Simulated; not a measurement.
`FC1=CB1` + H₂O → `OC1=CB1` + H–F at 298.15 K and 1 bar (formal hydrolysis of a C–F bond).

Computed with an electronic-structure code on PBE0-D4/def2-TZVP structures; ΔE is electronic, products minus reactants. CCSD(T)/CBS adds triple-zeta CCSD(T) − MP2 to the extrapolated MP2 energy (def2 sets, frozen cores). This one scheme is used for every species. Each species was taken in one conformer, which may not be the lowest.

```
  species  CCSD(T)/CBS energy (Eh)  H − E (kJ/mol)  S (J/(mol·K))
`FC1=CB1`               -201.81378           104.8          266.8
      H₂O                -76.37941            66.4          188.7
`OC1=CB1`               -177.81182           139.2          268.7
      H–F               -100.39570            33.5          173.6
```

H − E and S are ideal-gas, rigid-rotor, harmonic terms from PBE0-D4/def2-TZVP, for one conformer and one mirror image of each species. 1 Eh = 2625.50 kJ/mol, R = 8.31446 J/(mol·K).

Task: By hand: ΔE, ΔH, ΔS and ΔG.

Result: ΔE = (-177.81182) + (-100.39570) − (-201.81378) − (-76.37941) = -0.01433 Eh = -37.6 kJ/mol. Δ(H − E) = 139.2 + 33.5 − 104.8 − 66.4 = 1.5, so ΔH = -36.1 kJ/mol. ΔS = 268.7 + 173.6 − 266.8 − 188.7 = -13.2 J/(mol·K). ΔG = -36.1 − 298.15 × (-13.2)/1000 = -32.2 kJ/mol.

Task: By hand: the equilibrium constant, and the temperature at which ΔG would vanish if ΔH and ΔS stayed fixed.

Result: log₁₀ K = −ΔG/(RT ln 10) = 5.6. ΔG = 0 at ΔH/ΔS = 2735 K, far beyond where these terms or the molecules hold.

The number of gas molecules stays the same, so ΔS is small and ΔH decides. A doubt of 5 kJ/mol in ΔE shifts log₁₀ K by 0.9 here. Other conformers and mirror images would add mixing entropy, several J/(mol·K) or more a flexible species. These are equilibria of isolated gas molecules and say nothing of rates. Largest T1 diagnostic: 0.012 (customary marks: 0.02 for closed shells, 0.045 for open ones).

Wall-clock times of runs on species here (2 to 7 atoms): PBE0-D4/def2-TZVP relaxation (4 runs), 0.76 to 13 s each; PBE0-D4/def2-TZVP vibrational analysis (4 runs), 0.8 to 63 s each. They ran on 2 threads of AMD EPYC 9R45 or Arm Neoverse V1 (where recorded). Some hosts were shared, and the program was a development build.
